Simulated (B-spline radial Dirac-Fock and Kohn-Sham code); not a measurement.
# Lβ3 (L1-M3) energies across the elements Tl to Th

Method: Dirac-Fock (average of configuration) total-energy differences with a finite nucleus, the Breit interaction including its frequency dependence, and self-energy and vacuum-polarisation corrections. Computed with a B-spline atomic structure program. Free neutral atoms. Electron correlation is not included.

```
 Z  element  energy (eV)  wavelength (Å)
81       Tl      12391.3          1.0006
82       Pb      12795.8         0.96894
83       Bi      13210.5         0.93853
84       Po      13635.6         0.90927
85       At      14071.7         0.88109
86       Rn      14518.2         0.85399
87       Fr      14976.7         0.82785
88       Ra      15446.9         0.80265
89       Ac      15929.7         0.77832
90       Th      16424.0         0.75490
```

Question: How well does Moseley's law, √E linear in Z, describe these energies?

Answer: A straight-line fit gives √(E/eV) = 1.8706·(Z − 21.55). The slope squared is 0.2572 Ry, against 0.1389 Ry for a hydrogen-like ion. The residuals, fit less computed, are Tl -23.3, Pb -8.2, Bi +3.6, Po +12.1, At +16.5, Rn +17.7, Fr +13.7, Ra +5.0, Ac -9.2, Th -27.9 eV.
